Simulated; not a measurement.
Ionisation ladder of ruthenium, from Ru XXIII to Ru XLIV. Each ion is in the ground configuration listed by NIST, and IE = E(next ion) - E(this ion), with E = 0 for the bare nucleus. Method: non-relativistic Kohn-Sham, PBE, spin-polarised, spherical densities, point nucleus; open shells are filled with parallel spins first (spin-orbit coupling, left out, can overturn this in heavy ions); relativity is left out, which matters for an element this heavy; computed with a radial shooting solver on a logarithmic mesh with Libxc functionals.

species     configuration  E (hartree)  IE, Delta-SCF (eV)  -e(HOMO) (eV)     HOMO  <r> HOMO (bohr)  IE, NIST (eV)       kind  error (eV)
Ru XXIII         [Ar] 3d4  -4167.54517              1052.1         1019.5    3d up            0.337           1048     theory        +4.1
Ru XXIV          [Ar] 3d3  -4128.88225              1118.0         1084.9    3d up            0.332           1115     theory        +3.0
Ru XXV           [Ar] 3d2  -4087.79474              1185.2         1151.4    3d up            0.327           1187     theory        -1.8
Ru XXVI          [Ar] 3d1  -4044.24054              1253.3         1219.1    3d up            0.323           1253     theory        +0.3
Ru XXVII             [Ar]  -3998.18241              1445.0         1414.5       3p            0.359           1447  semi-emp.        -2.0
Ru XXVIII    [Ne] 3s2 3p5  -3945.07999              1505.9         1475.5  3p down            0.356           1507  semi-emp.        -0.8
Ru XXIX      [Ne] 3s2 3p4  -3889.74035              1566.1         1536.2  3p down            0.353           1577  semi-emp.       -10.9
Ru XXX       [Ne] 3s2 3p3  -3832.18662              1646.6         1614.8    3p up            0.349           1659  semi-emp.       -12.4
Ru XXXI      [Ne] 3s2 3p2  -3771.67400              1710.1         1678.4    3p up            0.347           1743  semi-emp.       -32.9
Ru XXXII     [Ne] 3s2 3p1  -3708.82913              1772.8         1741.7    3p up            0.344           1794  semi-emp.       -21.2
Ru XXXIII        [Ne] 3s2  -3643.67896              1902.0         1873.8       3s            0.357           1949  semi-emp.       -47.0
Ru XXXIV         [Ne] 3s1  -3573.78118              1969.7         1941.2    3s up            0.354         2013.0  semi-emp.       -43.4
Ru XXXV              [Ne]  -3501.39644              4744.5         4656.9       2p            0.126           4758  semi-emp.       -13.5
Ru XXXVI     [He] 2s2 2p5  -3327.03837              4919.5         4832.2  2p down            0.125           4939  semi-emp.       -19.5
Ru XXXVII    [He] 2s2 2p4  -3146.25094              5092.2         5006.5  2p down            0.124           5136  semi-emp.       -43.8
Ru XXXVIII   [He] 2s2 2p3  -2959.11448              5328.9         5236.9    2p up            0.122           5330  semi-emp.        -1.1
Ru XXXIX     [He] 2s2 2p2  -2763.28181              5512.4         5420.8    2p up            0.121           5647  semi-emp.      -134.6
Ru XL        [He] 2s2 2p1  -2560.70601              5693.3         5603.5    2p up            0.120           5861  semi-emp.      -167.7
Ru XLI           [He] 2s2  -2351.47976              5945.9         5878.8       2s            0.141           6137  semi-emp.      -191.1
Ru XLII          [He] 2s1  -2132.97230              6119.2         6051.7    2s up            0.140         6311.7     theory      -192.5
Ru XLIII             [He]  -1908.09636               25589          25319       1s           0.0344        26229.9     theory      -640.9
Ru XLIV               1s1   -967.71819               26333          26060    1s up           0.0341        27033.6     theory      -700.6

Reference values: NIST Atomic Spectra Database (exp. = measured, semi-emp. = semi-empirical, theory = theoretical value adopted there). Errors are taken from the NIST values before rounding. The ionisation energy per charge of the ion left behind rises most, in proportion, at Ru XLIII ([He]), from 145.69 to 595.09 eV. Against the entries that are not theoretical the mean signed error is -1.3 % and the largest -3.1 %. Relativity is left out here, which matters for elements this heavy. Open shells are spherical and high-spin; term and fine-structure splittings are not resolved.

Run times: 22 timed runs behind this took 0.05 to 0.16 s of wall time each (median 0.11 s), on one thread (processor not recorded).
